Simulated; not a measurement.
Reactions of C2H7AlTe (`[CH3][Al]([CH3])[TeH]`).

Isolated molecules relaxed with PBE0-D4/def2-TZVP; ΔE leaves out vibrations. CCSD(T)/CBS adds triple-zeta CCSD(T) − MP2 to the extrapolated MP2 energy (def2 sets, frozen cores). DFT in def2-TZVPP. Elements past krypton have def2 core potentials. For Ga, Ge, Se, Te outer-core shells are correlated without core-valence functions, which leaves a few kJ/mol of doubt a bond. Scalar relativity is left out up to krypton. Each species was taken in one conformer, which may not be the lowest.

| reaction | B2PLYP (kcal/mol) | CCSD(T)/CBS(def2) (kcal/mol) |
| --- | --- | --- |
| `[CH3][Al]([CH3])[TeH]` + `O=C/C=C\O` → `[CH3][Al-]1([CH3])[O]C=CC=[O+]1` + H₂Te | -31.1 | -30.0 |
| `[CH3][Al]([CH3])[TeH]` + `BC(O)[SiH3]` → `BC([SiH3])OC` + `[CH3][AlH][TeH]` | 20.6 | 21.6 |
| `[CH3][Al]([CH3])[TeH]` + H₂Se → `[CH3][Al]([CH3])[SeH]` + H₂Te | -1.0 | -0.2 |
| `[CH3][Al]([CH3])[TeH]` + `[CH3][GeH3]` → `[GeH3][CH2][TeH]` + `[CH3][AlH][CH3]` | 41.4 | 40.9 |
| `[CH3][Al]([CH3])[TeH]` + `N#CC(F)(F)F` → `FC(F)(F)[TeH]` + `[CH3][Al]([CH3])[C]#N` | 9.6 | 10.1 |
| `[CH3][Al]([CH3])[TeH]` + `BC(C)F` → `CC(F)[TeH]` + `[BH2][Al]([CH3])[CH3]` | 49.2 | 48.6 |
| `[CH3][Al]([CH3])[TeH]` + `[CH3][AlH][N]=C=O` → `[CH3][AlH][TeH]` + `[CH3][Al]([CH3])[N]=C=O` | -0.4 | -0.1 |
| `[CH3][Al]([CH3])[TeH]` + `O[CH2][GaH2]` → `CO[CH2][GaH2]` + `[CH3][AlH][TeH]` | 18.5 | 19.9 |
| `[CH3][Al]([CH3])[TeH]` + `B[CH2][Zn][CH3]` → `[CH3][Zn][TeH]` + `B[CH2][Al]([CH3])[CH3]` | -0.9 | -0.8 |
| `[CH3][Al]([CH3])[TeH]` + `C#CCC#N` → `[CH3][Al]([CH3])[C]#N` + `C#CC[TeH]` | 12.9 | 13.3 |

Largest T1 diagnostic: 0.018, for `O=C/C=C\O`.

Wall-clock times of runs on species here (3 to 17 atoms): PBE0-D4/def2-TZVPP single point (27 runs), 0.25 to 4.1 s each on 2 to 4 threads, plus one NVIDIA H100 GPU for one of the runs; CCSD(T)/def2-TZVPP single point (25 runs), 0.75 s to 16 min each on 2 to 4 threads, plus one NVIDIA H100 GPU for one of the runs. They ran on various AMD EPYC, Arm Neoverse and Intel Xeon processors (where recorded). Some hosts and some GPUs were shared, and the program was a development build.
